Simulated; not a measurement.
Gas-phase electronic energies from the program, PBE0-D4/def2-TZVP geometries. CCSD(T)/CBS adds triple-zeta CCSD(T) − MP2 to the extrapolated MP2 energy (def2 sets, frozen cores). DFT in def2-TZVPP. Elements past krypton have def2 core potentials. For I, Zr outer-core shells are correlated without core-valence functions, which leaves a few kJ/mol of doubt a bond. Scalar relativity is left out up to krypton. One conformer a species, not always the lowest.

Consider the redistribution: `[NH2][Zr]([NH2])([F])[Cl]` + `O[CH2][Zn][I]` → `[NH2][Zr]([F])([Cl])[I]` + `[NH2][Zn][CH2]O`.

CCSD(T)/CBS gives +51.9 kJ/mol.

Question: Another level gave +48.5 kJ/mol. Which?
A. revPBE-D4/def2-TZVPP
B. RPA@PBE/def2-TZVPP
C. LDA (SPW92)/def2-TZVPP
D. HF/def2-TZVPP

Answer: C. LDA (SPW92) 48.5, revPBE-D4 55.8, RPA@PBE/def2-TZVPP 36.0, HF/def2-TZVPP 75.2 kJ/mol.

Largest T1 diagnostic among the species: 0.016.

From r2SCAN to r2SCAN0 (25 % exact exchange), in def2-TZVPP and without D4, ΔE moves by +3.6 kJ/mol. At CCSD(T), def2-SVP lies +17.6 kJ/mol from the extrapolated value and def2-TZVPP −8.2 kJ/mol.

CCSD(T)/CBS has its own doubt, a few kJ/mol and more with outer-core shells, so smaller differences from it don't rank the levels.

Wall times of runs on species here (7 to 9 atoms): revPBE-D4/def2-TZVPP single point (4 runs), 1.4 to 3 s each; CCSD(T)/def2-TZVPP single point (2 runs), 4 to 7.5 min each. They ran on 4 threads of various Arm Neoverse and Intel Xeon processors. The hosts were shared, so the times are rough. The program was a development build.
